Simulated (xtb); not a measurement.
p-cresol (C₇H₈O), singlet, at a GFN2-xTB geometry; xtb with GFN2-xTB.

Starting point, a job that works:

Here is a job for xtb.
```
$ xtb mol.xyz --gfn 2 --chrg 0 --uhf 0 --json

# file mol.xyz
16

C     -2.83485466     0.11645217     0.39917449
C     -1.35119902     0.04253937     0.19543320
C     -0.48079655     0.69822704     1.05464705
C      0.88746555     0.65034956     0.85778854
C      1.41233797    -0.06087735    -0.21302987
O      2.75310773    -0.13806513    -0.44684273
C      0.54999479    -0.72197732    -1.08106165
C     -0.81332749    -0.66596930    -0.87292005
H     -3.32025483    -0.78818912     0.04028342
H     -3.07584159     0.25269851     1.45093519
H     -3.24713136     0.96147983    -0.15374877
H     -0.87489984     1.25504510     1.89283045
H      1.55226643     1.16616706     1.53910024
H      3.22889816     0.36194627     0.22698678
H      0.96800090    -1.27300046    -1.90846528
H     -1.47362327    -1.18409113    -1.55337055
```

It converges to -23.12436 Eh.

Edit:
```diff
-$ xtb mol.xyz --gfn 2 --chrg 0 --uhf 0 --json
+$ xtb mol.xyz --gfn 2 --chrg 0 --uhf 0 --iterations 3 --json
```

Question: What happens when this is run?

Answer: --iterations 3 is too few SCF cycles. The run doesn't converge: `-1- scf: Self consistent charge iterator did not converge`.

Edit:
```diff
 # file mol.xyz
-16
+15
```

Question: What does the program do after this edit?

Answer: The first line of the XYZ file counts one atom too few. The run ends without an error, but with the wrong result: -22.51294 Eh against -23.12436 Eh for the correct input (383.7 kcal/mol). Signs: gap 2.98 eV in place of 4.20 eV; gradient norm 0.047 Eh/bohr in place of 0.000 Eh/bohr.

Edit:
```diff
 # file mol.xyz
-16
+17
+H     0.96800090   -1.27300046   -1.90846528
```

Question: What does the program do after this edit?

Answer: The line of atom 15 was pasted twice. The program stops before any SCF cycle: `-1- Found *very* short distance of  0.000E+00 for H15-H16`.

Edit:
```diff
-$ xtb mol.xyz --gfn 2 --chrg 0 --uhf 0 --json
+$ xtb mol.xyz --gfn 3 --chrg 0 --uhf 0 --json
```

Question: What does the program do after this edit?

Answer: --gfn 3 names no method. The program accepts it and gives the same energy as the correct input, -23.12436 Eh, so here the slip does no harm.
